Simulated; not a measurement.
Input:

Input:
```yaml
crystal:
  periodic: [false, false, false]
  atoms:
    - {symbol: Mo, position_ang: [-0.00000000, -0.00000000, -0.27163816]}
    - {symbol: O, position_ang: [0.00000000, 0.00000000, 1.42610032]}
basis:
  gaussian:
    orbitals: def2-SVPD
total_charge: 1
magnetization: {spin_polarized: true, initial_magnetization: 3}
correlation: {method: ccsd_t, electrons: outside_noble_gas}
```

Task: What final total energy does it print?

Result: -142.36199 Eh (CCSD(T)/def2-SVPD). The basis has 57 functions.

This state (charge 1, quartet) is run at the relaxed geometry of the species with charge 0 and multiplicity 5.

The program attaches cautions to this result: large difference (in a small space of natural orbitals, full CI differs from the method by -0.092 eV). The T1 diagnostic is 0.094, far above the single-reference range.

The unrestricted Hartree–Fock determinant is a saddle point of the SCF energy, not a minimum; of the determinants tried it gave the lowest CCSD energy. It is spin-contaminated: <S^2> is 4.65 against 3.75 for a pure state.
